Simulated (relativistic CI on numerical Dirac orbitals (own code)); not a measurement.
Sensitivity of the levels of Hs¹¹⁺ to α and to the nuclear radius

Calculated at this level of theory: Dirac-Coulomb-Breit CI, separate exchange-only KLI orbitals for each configuration, derivatives by finite differences, unscaled Slater integrals, QED left out (own radial code, finite nucleus).

Configuration list (outside the closed core [Xe] 4f14 5d10): 5f11 6s2 6p6, 5f13 6s2 6p4, 5f12 6s2 6p5, 5f13 6s 6p5, 5f13 6p6, 5f12 6s 6p6, 5f12 6s2 6p4 7s, 5f12 6s 6p5 7s. Levels of other configurations are missing.

With x = (α/α₀)² − 1 an excitation energy changes as ω = ω₀ + qx; K = 2q/ω₀ is the relative enhancement. Terms are leading LS components, so labels can repeat. The field-shift factor is F = δν/δ⟨r²⟩ for the transition from the lowest level.

Lowest level 5f13 6s2 6p4 2G°_9/2.

```
                Level  ω₀ (cm⁻¹)  q (cm⁻¹)      K  F (GHz/fm²)
5f13 6s2 6p4 4G°_11/2      771.6      2179   5.65        -2.87
 5f13 6s2 6p4 2D°_3/2     5750.8      4733   1.65        -4.73
 5f13 6s2 6p4 2F°_7/2     6212.2      5298   1.71        -4.63
 5f13 6s2 6p4 2D°_5/2    12027.8      3692  0.614        -2.19
 5f13 6s2 6p4 2F°_7/2    34588.5      7241  0.419        -16.1
 5f13 6s2 6p4 2F°_5/2    36425.2     31860   1.75         15.7
 5f13 6s2 6p4 4D°_3/2    40804.9     32880   1.61         16.3
 5f13 6s2 6p4 4D°_1/2    42418.2     34330   1.62         14.1
 5f13 6s2 6p4 2G°_9/2    44202.3     31710   1.43         17.7
 5f13 6s2 6p4 2G°_7/2    47442.5     29610   1.25         14.3
 5f13 6s2 6p4 2F°_5/2    74867.3     34010  0.909        0.562
5f12 6s2 6p5 4H°_13/2   111703.9   -180300  -3.23          143
5f12 6s2 6p5 4I°_15/2   113341.7   -182700  -3.22          145
5f12 6s2 6p5 4G°_11/2   114177.3   -179400  -3.14          144
 5f12 6s2 6p5 2G°_9/2   115952.0   -181300  -3.13          144
5f12 6s2 6p5 4G°_11/2   119295.9   -180300  -3.02          143
 5f12 6s2 6p5 2D°_5/2   122189.3   -176800  -2.89          140
 5f12 6s2 6p5 2F°_7/2   126212.8   -176700   -2.8          141
 5f12 6s2 6p5 2P°_1/2   133678.5   -178900  -2.68          144
 5f12 6s2 6p5 2G°_9/2   136308.0   -172300  -2.53          139
 5f12 6s2 6p5 2F°_7/2   139784.9   -177000  -2.53          145
 5f12 6s2 6p5 2D°_3/2   140182.1   -179000  -2.55          147
5f12 6s2 6p5 4H°_11/2   145399.0   -151500  -2.08          161
```

At this charge transitions that keep the count of f electrons are usually good to a few per cent. Levels and lines within the n = 5 or 6 shells can be off by up to 10 % or somewhat more, and those that change n by about 2 %, since core polarisation is missing. Levels that differ in their count of f electrons can be misplaced by several ten thousand cm⁻¹, since the correlation energy of f electrons is missing or only estimated; rates across such gaps can be off by orders of magnitude. The computed lowest level isn't the tabulated ground level, which NIST ASD gives as 5f11 4I°15/2; for such ions that label comes from theory and may be the wrong one.
